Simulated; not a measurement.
Isoelectronic series with 46 electrons, each ion in its NIST ground configuration. Calculated with a radial shooting solver on a logarithmic mesh with Libxc functionals: Dirac Kohn-Sham, BLYP, spin-unpolarised, spherical densities, finite nucleus; Fermi nuclear charge, rms radius of each element as measured or else 0.836 A^(1/3) + 0.57 fm. Total energies (hartree) and orbital eigenvalues (hartree):

ion,configuration,E (hartree),4d5/2,4d3/2,4p3/2
Pd,[Kr] 4d10,-5047.41310,-0.14183,-0.15783,-1.82904
Sm16+,[Kr] 4d10,-10354.6094,-16.77202,-16.97879,-21.05585
Yb24+,[Kr] 4d10,-13835.4707,-31.60663,-32.04917,-37.35636
Pt32+,[Kr] 4d10,-17918.7979,-50.54183,-51.37138,-57.92909
Rn40+,[Kr] 4d10,-22660.2068,-73.55508,-74.97782,-82.81499
Pu48+,[Kr] 4d10,-28136.8375,-100.6473,-102.9348,-112.0878
No56+,[Kr] 4d10,-34459.5593,-131.8300,-135.3305,-145.8423
Ds64+,[Kr] 4d10,-41786.4083,-167.1198,-172.2709,-184.1901

Estimate the row of Xe8+ ([Kr] 4d10).

Answer. E (hartree) -7435.00998; 4d5/2 -6.12585; 4d3/2 -6.20266; 4p3/2 -9.06046.

Run times: 9 timed runs behind this needed 0.13 to 5.4 s of wall time each (median 0.14 s), on one thread of Arm Neoverse N1. The hosts were shared with other jobs, which can slow a run.
